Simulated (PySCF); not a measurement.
Job file and geometry (Å, from GFN2-xTB) of an NMR shielding run on `CCC[P@]1(=O)C(C)=C1[SiH3]`, C6H13OPSi, GIAO PBE0/pcSseg-1 NMR shielding, non-relativistic, gas phase in PySCF; density fitting, a coarse starting grid and PySCF grid level 2 are the driver's defaults:

```
$ OMP_NUM_THREADS=1 python probes_run.py task.json out

{"job": {"kind": "nmr", "xc": "PBE0", "basis": "pcSseg-1"}, "charge": 0, "multiplicity": 1}
C      2.425445     0.991281    -0.172683
C      2.627233    -0.444108     0.283851
C      1.342551    -1.241564     0.120230
P      0.041506    -0.433495     1.134800
O      0.400323    -0.150852     2.533241
C     -1.620964    -0.737915     0.532933
C     -2.850930    -1.543792     0.463979
C     -1.177497     0.485094     0.165042
Si    -1.792402     2.026501    -0.689896
H      3.336415     1.570957    -0.044976
H      2.131088     1.027801    -1.220181
H      1.634984     1.449654     0.425498
H      3.432069    -0.918680    -0.283372
H      2.905944    -0.447703     1.340024
H      1.007000    -1.273529    -0.915533
H      1.465318    -2.261655     0.493985
H     -3.189540    -1.790378     1.470704
H     -2.663468    -2.481829    -0.059586
H     -3.634745    -0.991271    -0.053560
H     -2.567702     1.585989    -1.852649
H     -2.627940     2.786276     0.238139
H     -0.635099     2.812605    -1.119076
```

**Question.** Write the output of this run.

**Answer.** 
```
coarse grid: 18912 points
cycle   1  E = -941.5615852225  dE =  1.238e+00  |g| = 9.363e-01  |ddm| = 4.316e+00
cycle   2  E = -940.8917499777  dE =  6.698e-01  |g| = 1.999e+00  |ddm| = 3.553e+00
cycle   3  E = -941.7219394150  dE = -8.302e-01  |g| = 2.753e-01  |ddm| = 2.981e+00
cycle   4  E = -941.7393049228  dE = -1.737e-02  |g| = 9.495e-02  |ddm| = 4.002e-01
cycle   5  E = -941.7414344046  dE = -2.129e-03  |g| = 2.726e-02  |ddm| = 1.109e-01
cycle   6  E = -941.7416036617  dE = -1.693e-04  |g| = 1.002e-02  |ddm| = 3.716e-02
cycle   7  E = -941.7416269719  dE = -2.331e-05  |g| = 3.374e-03  |ddm| = 1.141e-02
cycle   8  E = -941.7416297144  dE = -2.742e-06  |g| = 7.320e-04  |ddm| = 4.221e-03
final grid: 172144 points
cycle   9  E = -941.8068968823  dE = -3.046e-05  |g| = 1.188e-02  |ddm| = 3.390e-02
cycle  10  E = -941.8068398941  dE =  5.699e-05  |g| = 2.034e-02  |ddm| = 3.071e-02
cycle  11  E = -941.8069272692  dE = -8.738e-05  |g| = 3.296e-03  |ddm| = 2.214e-02
cycle  12  E = -941.8069294567  dE = -2.187e-06  |g| = 1.852e-04  |ddm| = 3.012e-03
cycle  13  E = -941.8069294640  dE = -7.348e-09  |g| = 7.829e-05  |ddm| = 3.496e-04
cycle  14  E = -941.8069294654  dE = -1.387e-09  |g| = 2.794e-05  |ddm| = 1.030e-04
cycle  15  E = -941.8069294655  dE = -1.514e-10  |g| = 1.310e-05  |ddm| = 3.999e-05
converged SCF energy = -941.8069294655

GIAO shielding tensors (ppm)
atom      isotropic    diamagn.    paramagn.     s11        s22        s33       span
  0 C      167.787     250.997     -83.211    159.179    162.922    181.258     22.079
  1 C      166.661     249.040     -82.379    161.195    167.533    171.254     10.058
  2 C      144.282     257.322    -113.040    120.108    147.952    164.787     44.679
  3 P      416.594     966.860    -550.267    223.956    251.406    774.419    550.463
  4 O      250.643     396.666    -146.023    135.603    222.383    393.941    258.338
  5 C      -16.313     273.578    -289.890   -149.668    -67.586    168.317    317.985
  6 C      166.512     248.500     -81.989    149.921    166.262    183.352     33.431
  7 C       14.286     266.400    -252.114    -85.802    -46.760    175.419    261.221
  8 Si     446.905     882.859    -435.954    421.804    455.557    463.354     41.551
  9 H       30.223      28.754       1.469     25.421     27.543     37.704     12.283
 10 H       30.801      32.593      -1.792     27.479     28.544     36.379      8.900
 11 H       29.745      32.933      -3.188     25.055     29.903     34.278      9.223
 12 H       29.987      29.138       0.849     24.442     28.185     37.333     12.891
 13 H       29.491      30.290      -0.799     25.495     27.809     35.170      9.674
 14 H       30.935      35.028      -4.093     27.106     29.903     35.795      8.689
 15 H       28.667      31.535      -2.868     23.962     27.985     34.054     10.092
 16 H       28.927      27.817       1.111     25.394     26.836     34.551      9.158
 17 H       29.235      29.761      -0.526     25.252     27.792     34.662      9.410
 18 H       29.084      29.187      -0.103     24.445     28.769     34.037      9.592
 19 H       27.337      30.145      -2.808     23.836     26.222     31.953      8.118
 20 H       27.270      29.429      -2.159     24.073     25.389     32.348      8.276
 21 H       27.416      30.443      -3.027     23.444     27.490     31.315      7.872
```

**Question.** Turn these shieldings into chemical shifts. Scale: 13C (σref 186.93) and 29Si (σref 349.16) and 1H (σref 31.72) against TMS; H3PO4 for 31P (σref 318.38); H2O for 17O (σref 336.08) (reference shieldings calculated alike).

**Answer.** Averaging equivalent atoms: C 5: 203.2; C 7: 172.6; C 2: 42.6; C 6: 20.4; C 1: 20.3; C 0: 19.1; P 3: -98.2; O 4: 85.4; Si 8: -97.7; H 19/20/21: 4.38; H 15: 3.05; H 16/17/18: 2.63; H 13: 2.23; H 12: 1.73; H 9/10/11: 1.46; H 14: 0.78 ppm. Experimental scales use liquid or dissolved standards, which lie at an offset from isolated H2O (liquid H2O: subtract about 36 ppm) and H3PO4.

Size and cost of the density-fitted run: 232 basis functions, 66 s wall time on 1 thread of an Arm Neoverse V1, shared host; peak memory 1.1 GiB.
